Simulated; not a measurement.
Gd2+, configuration [Kr] 4d10 4f7 5s2 5p5.5 5d1 6p0.5 (fractional occupations, a model configuration). Method: scalar-relativistic Kohn-Sham, PBEsol, spin-unpolarised, spherical densities, finite nucleus; Fermi nuclear charge, rms radius 5.1569 fm; computed with a radial shooting solver on a logarithmic mesh with Libxc functionals.

X-ray form factor f0, the Fourier transform of the density (f0(0) = 62):

| sin(theta)/lambda (1/angstrom) | f0 (electrons) |
|---|---|
| 0.05 | 61.131 |
| 0.1 | 58.881 |
| 0.15 | 55.879 |
| 0.2 | 52.558 |
| 0.25 | 49.176 |
| 0.3 | 45.918 |
| 0.4 | 40.154 |
| 0.5 | 35.440 |
| 0.6 | 31.522 |
| 0.8 | 25.336 |
| 1 | 20.968 |
| 1.25 | 17.487 |
| 1.5 | 15.205 |
| 2 | 11.582 |

The calculation behind this needed 0.09 s (wall time) on one thread (processor not recorded).
